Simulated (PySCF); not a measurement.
**Choosing a basis for TDDFT**

C₃H₆ClFSi.
InChI=1S/C3H6ClFSi/c4-6(5)2-1-3-6/h1-3H2

TDDFT with PBE0 (PySCF), vertical singlets, core orbitals frozen in the response, spherical d and f functions. Isolated species at its PBE0-D3(BJ)/def2-SVP geometry, gas phase.

Q: How do the low singlets change with the basis? Take 6-31G*, def2-SVP, 6-31+G*, def2-SVPD, aug-cc-pVDZ, def2-TZVP and def2-TZVPD.

A: 

```tsv
basis	functions	diffuse	S1 (eV)	S2 (eV)	S3 (eV)	S4 (eV)	S5 (eV)	LUMO (eV)	α (au)
6-31G*	104	no	7.66	8.10	8.26	8.69	8.85	0.87	57.2
def2-SVP	122	no	7.68	8.08	8.43	8.68	8.79	0.80	57.2
6-31+G*	128	yes	7.43	7.46	7.66	7.71	7.83	0.00	64.6
def2-SVPD	182	yes	7.48	7.75	7.87	7.89	8.12	0.43	70.9
aug-cc-pVDZ	200	yes	7.26	7.35	7.53	7.54	7.69	-0.18	71.9
def2-TZVP	234	no	7.43	7.79	7.99	8.25	8.31	0.52	67.1
def2-TZVPD	294	yes	7.36	7.51	7.64	7.70	7.77	0.15	72.1
```

States are compared by their number. Against the largest diffuse basis here (def2-TZVPD, itself not a converged limit), sets without diffuse functions differ by up to 0.32 eV in S1 and 1.09 eV in S5; the smaller diffuse sets differ by up to 0.12 and 0.36 eV. State by state, the largest deviation of a set without diffuse functions is S1 0.32, S2 0.60, S3 0.79, S4 0.99, S5 1.09 eV. The same number needn't mean the same state in each row. Against def2-TZVPD the polarisability deviates by -21% in 6-31G*, -21% in def2-SVP, -10% in 6-31+G*, -2% in def2-SVPD, 0% in aug-cc-pVDZ, -7% in def2-TZVP. A single + in a Pople set puts diffuse functions on heavy atoms only.

Without π bonds the low states may be Rydberg-like; a valence basis with one diffuse set may place them up to an eV too high.

Wall time of the runs with 12 atoms in the input: TDDFT PBE0/6-31G*, 13 s; TDDFT PBE0/def2-SVP, 15 s; TDDFT PBE0/6-31+G*, 18 s; TDDFT PBE0/aug-cc-pVDZ, 35 s; TDDFT PBE0/def2-TZVP, 43 s; TDDFT PBE0/def2-TZVPD, 66 s; TDDFT PBE0/def2-SVPD, 2.6 min. They ran on one thread of Arm Neoverse V1. This isn't a like-for-like benchmark. The hosts were shared with other jobs, which can slow a run.
